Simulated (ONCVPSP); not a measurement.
## No: one change to an ONCV potential, before and after

- Element: nobelium (No)
- Generator: ONCVPSP 4.0.1
- Type: optimised norm-conserving Vanderbilt (ONCV)
- Functional: Wu-Cohen
- Relativity: scalar-relativistic
- Frozen core: [Xe] 4f14
- Valence charge: 34
- Reference configuration: 5d10 5f14 6s2 6p6 7s1 (charge +1)
- Partial waves: 6s+7s: rc 1.90 bohr, ncon 4, nbas 8, qcut 5.5 1/bohr, 3 projectors, debl 3.1 Ha; 6p: rc 1.55 bohr, ncon 4, nbas 7, qcut 5 1/bohr, 1 projector; 5d: rc 1.20 bohr, ncon 4, nbas 9, qcut 10.3 1/bohr, 2 projectors, debl 0.8 Ha; 5f: rc 1.15 bohr, ncon 3, nbas 8, qcut 13.6 1/bohr, 2 projectors, debl 3.2 Ha
- Local potential: polynomial inside 0.90 bohr (lpopt 5, dvloc0 3 Ha)
- Core correction: none

In the d channel the program set the typed energies aside and used -5.642, 0.250 Ha.

Change: d: rc 1.06.

Cutoffs: the cutoffs (Ha) at which the residual kinetic energy of the hardest occupied pseudo-wave falls to 1 and 0.1 mHa per electron; they do not see the model core or the augmentation charge, which bear on the density cutoff. Errors are all-electron minus pseudo energies relative to the spin-unpolarised reference configuration.

Question: Predict the effect on cutoff, ghosts and configuration errors.

Answer: The potential gets harder (75 Ha and 191 Ha → 84 Ha and 260 Ha); both files keep a bound ghost (p, s); of the 4 tests that both files solve, the error grows in 1 and shrinks in 0 by more than 15 % and 0.3 meV (median size 23.4 → 23.6 meV). A smaller radius makes the pseudo-wave follow the all-electron one further in, where it bends more sharply, so more plane waves are needed.

| quantity | base | changed |
| --- | --- | --- |
| cutoff, loose | 75 Ha | 84 Ha |
| cutoff, tight | 191 Ha | 260 Ha |
| loose cutoff by channel | s 13 Ha, p 51 Ha, d 53 Ha, f 75 Ha | s 13 Ha, p 51 Ha, d 84 Ha, f 75 Ha |
| bound ghosts | s, p | s, p |
| GHOST(+) flags under 300 eV | none | none |
| error for 5d10 5f14 6s2 6p6 7s2, meV [ΔE -6.88 eV] | +5.5 | +5.5 |
| error for 5d10 5f14 6s2 6p6 7s0, meV [ΔE 12.79 eV] | -9.1 | -9.1 |
| error for 5d10 5f13 6s2 6p6 7s0, meV [ΔE 41.53 eV] | +38 | +38 |
| error for 5d9 5f14 6s2 6p6 7s2, meV [ΔE 147.08 eV] | -272 | -324 |
| s: phases at 1.93 bohr within 0.05 rad from the reference energy up to (Ha; the scan ends near 5) | to the end of the scan | to the end of the scan |
| p: phases at 1.58 bohr within 0.05 rad from the reference energy up to (Ha; the scan ends near 5) | 3.0 | 3.0 |
| f: phases at 1.17 bohr within 0.05 rad from the reference energy up to (Ha; the scan ends near 5) | to the end of the scan | to the end of the scan |

 A true bound ghost makes a file unfit for plane-wave use even where its test errors are small: the radial tests pick states by their node count and pass the ghost by.

Run times: of two timed runs behind this, the shorter needed 6.7 s of wall time and the longer 6.8 s, on one thread (processor not recorded).
